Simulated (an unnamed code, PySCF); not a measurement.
Zn(OMe)(NH2) (CH5NOZn), SMILES [NH2][Zn][O]C. Atoms are numbered in the order given.

```xyz
9

Zn     0.0568    -0.4087     0.0000
O      0.5070     1.3049     0.0000
C     -0.3504     2.3927     0.0000
H     -1.0132     2.4415    -0.8906
H      0.2371     3.3306     0.0000
H     -1.0132     2.4415     0.8906
N     -0.1097    -2.2134     0.0000
H     -0.5504    -2.6278     0.8181
H     -0.5504    -2.6278    -0.8181
```

The structure is a stationary point at PBE0-D3(BJ)/def2-SVP. The structure was generated by enumeration; whether it is a known compound was not checked. The values are those of a single conformer.

Vertical ionisation energy (IE) and electron affinity (EA) in eV. Rows of orbital energies are one-electron estimates. Where ΔSCF, EOM or ADC give a negative EA the extra electron is unbound and the value depends on the basis.

```json
[
 {"level": "−ε(HOMO), −ε(LUMO), PBE0/def2-TZVP (PySCF)", "IE": "?", "EA": "?"},
 {"level": "−ε(HOMO), −ε(LUMO), PBE/def2-TZVP (PySCF)", "IE": "5.70", "EA": "1.52"},
 {"level": "ΔSCF, CAM-B3LYP/def2-SVPD (unnamed code), final states of multiplicity 2 and 2", "IE": "9.51", "EA": "-0.66"},
 {"level": "ΔSCF, PBE/def2-SVPD (unnamed code), final states of multiplicity 2 and 2", "IE": "8.78", "EA": "-0.54"}
]
```

Question: What belongs in the gaps? (The exact figures need the calculation; the answer reports its results.)

Answer: 
- −ε(HOMO), −ε(LUMO), PBE0/def2-TZVP (PySCF), IE: 7.07
- −ε(HOMO), −ε(LUMO), PBE0/def2-TZVP (PySCF), EA: 0.68

Question: What vertical singlet–triplet gap does ΔSCF give with CAM-B3LYP/def2-SVPD (unnamed code) and with PBE/def2-SVPD (unnamed code)? (An estimate is asked for; the answer gives what the named calculation found.)

Answer: 4.74 and 4.15 eV (triplet above singlet where positive).
